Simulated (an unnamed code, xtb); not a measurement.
## Isomers of C5H6Cl2 in order of energy

9 gas-phase structures of C5H6Cl2, from a drawn sample of its isomers (lower ones may exist). Each was relaxed with GFN2-xTB; where two conformers were screened, the lower at r2SCAN-D4/def2-SVP is listed:

A. `Cl[C@@H]1[C@@H](Cl)C12CC2`, a singlet
B. `C=CC/C(Cl)=C/Cl`, a singlet
C. `Cl/C=C\C=C/CCl`, a singlet
D. `C/C=C(Cl)/C=C/Cl`, a singlet
E. `CC1=CCC1(Cl)Cl`, a singlet
F. `ClCC1=C(Cl)CC1`, a singlet
G. `ClC1=CC[C@H](Cl)C1`, a singlet
H. `ClC(Cl)=C1CCC1`, a singlet
I. `ClC=C1CC(Cl)C1`, a singlet

Q: Make a reasoned guess at their ranking by r2SCAN-D4/def2-SVP single-point energy.

A: Calculated order at r2SCAN-D4/def2-SVP: G (0.000), D (0.549), C (0.774), F (0.903), I (0.935), E (0.975), H (1.010), B (1.016), A (1.512) eV. Less than 1 kcal/mol parts F and I; I and E; E and H; H and B, so the order within those pairs means little.

Energies above the lowest of each column, in eV; the last columns are at B3LYP/def2-SVP geometries and were run for some of them only (a dash: not run or not comparable):

```csv
structure,GFN2-xTB,HF/STO-3G,r2SCAN-D4/def2-SVP,B3LYP/def2-SVP,CCSD(T)/def2-SVP + ΔMP2/def2-TZVPP
G,0.000,0.000,0.000,0.000,0.000
D,0.881,1.840,0.549,0.398,0.600
C,1.234,1.980,0.774,0.562,0.741
F,0.851,1.144,0.903,–,–
I,0.719,1.005,0.935,–,–
E,0.952,1.306,0.975,–,–
H,0.608,1.123,1.010,–,–
B,1.284,2.234,1.016,–,–
A,1.270,1.951,1.512,–,–
```

Every level run on G puts it lowest or level with the lowest. Some further structures that were screened fall inside this span and aren't listed. Flexible structures stand in one conformer each, not always the lowest. Frequencies (GFN2-xTB) were run for C, D, G alone. ΔMP2 is the change of the MP2 energy from the smaller to the larger basis.

Over these structures GFN2-xTB departs from r2SCAN-D4/def2-SVP by 0.227 eV on average once a common shift is removed. The r2SCAN-D4/def2-SVP energy: about 2.1 s on a shared host (unnamed code).

Hardware used for the timed runs behind this: 4 threads of Arm Neoverse V1. The machines were shared, and the unnamed code was a development build.
